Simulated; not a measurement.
Nb, configuration [Kr] 4d4 5d1 (not the ground configuration). Method: scalar-relativistic Kohn-Sham, PBE, spin-polarised, spherical densities, point nucleus; open shells are filled with parallel spins first (spin-orbit coupling, left out, can overturn this in heavy ions); computed with a radial shooting solver on a logarithmic mesh with Libxc functionals.

Unscreened Slater integrals over Kohn-Sham orbitals (cm^-1). They are taken over the spin-up orbitals.

\begin{tabular}{lr}
integral & value \\ \hline
F0(5d,5d) & 18874 \\
F2(5d,5d) & 10439 \\
F4(5d,5d) & 7003.4 \\
F0(5d,4d) & 24167 \\
F2(5d,4d) & 2451.3 \\
F4(5d,4d) & 828.33 \\
G0(5d,4d) & 642.69 \\
G2(5d,4d) & 660.92 \\
G4(5d,4d) & 491.43 \\
F0(5d,4p) & 24507 \\
F2(5d,4p) & 1567.5 \\
G1(5d,4p) & 1045.8 \\
G3(5d,4p) & 663.24 \\
F0(5d,4s) & 24583 \\
G2(5d,4s) & 804.20 \\
F0(4d,4d) & 98314 \\
F2(4d,4d) & 47939 \\
F4(4d,4d) & 30786 \\
F0(4d,4p) & 117050 \\
F2(4d,4p) & 53986 \\
G1(4d,4p) & 65278 \\
G3(4d,4p) & 39351 \\
F0(4d,4s) & 120880 \\
G2(4d,4s) & 44740 \\
F0(4p,4p) & 150940 \\
F2(4p,4p) & 79190 \\
F0(4p,4s) & 159360 \\
G1(4p,4s) & 107590 \\
F0(4s,4s) & 169510 \\
\end{tabular}

Derived for the open shells (J is the average intra-shell exchange parameter used in DFT+U). 4d: Racah B = F2/49 - 5 F4/441 = 629.3 cm^-1, C = 35 F4/441 = 2443 cm^-1, C/B = 3.88, F4/F2 = 0.642, J = (F2 + F4)/14 = 5623 cm^-1. 5d: Racah B = F2/49 - 5 F4/441 = 133.6 cm^-1, C = 35 F4/441 = 555.8 cm^-1, C/B = 4.16, F4/F2 = 0.671, J = (F2 + F4)/14 = 1246 cm^-1.

Timing: the run behind this needed 0.21 s of wall time on one thread (processor not recorded).
